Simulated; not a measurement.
Fr48+, 39 electrons, occupied as [Kr] 4d3 (the NIST ground configuration). Method: Dirac Kohn-Sham, PBE, spin-unpolarised, spherical densities, finite nucleus; open shells fill j = l - 1/2 first; Fermi nuclear charge, rms radius 5.6951 fm; computed with a radial shooting solver on a logarithmic mesh with Libxc functionals.

Radial electron density D(r) = 4 pi r^2 rho(r):

r (bohr)   D(r) (e/bohr)
0.0007354          11.10
0.0008291          13.17
0.0009349          15.58
0.001054           18.40
0.001188           21.66
0.00134            25.41
0.001499           29.40
0.00169            34.26
0.001905           39.73
0.002148           45.86
0.002422           52.64
0.002731           60.06
0.003079           68.05
0.003472           76.52
0.003914           85.30
0.004413           94.18
0.004976           102.9
0.00561            111.1
0.006326           118.3
0.007132           124.3
0.008042           128.6
0.009067           131.0
0.01014            131.3
0.01143            129.7
0.01289            126.6
0.01454            122.6
0.01639            118.8
0.01848            116.3
0.02083            116.5
0.02349            120.2
0.02649            127.5
0.02986            137.8
0.03367            149.2
0.03796            159.0
0.0428             164.6
0.04826            164.0
0.05441            156.9
0.06135            145.5
0.06862            134.6
0.07737            127.3
0.08724            127.6
0.09836            135.2
0.1109             145.2
0.125              150.3
0.141              144.0
0.159              125.1
0.1792             98.85
0.2021             74.32
0.2278             58.89
0.2569             53.66
0.2896             53.33
0.3266             50.70
0.3682             42.09
0.4151             29.22
0.4643             17.34
0.5236             8.036
0.5903             2.945
0.6656            0.8347
0.7504            0.1780
0.8461           0.02770
0.954           0.003040
1.076          0.0002263

D(r) has 4 maxima, at r = 0.00974, 0.0449, 0.125, 0.283 bohr, and minima at 0.0195, 0.0818, 0.274 bohr, inside which lie 2.05, 10.99, 30.23 electrons.

Run time: the run behind this took 0.1 s on one thread (processor not recorded).
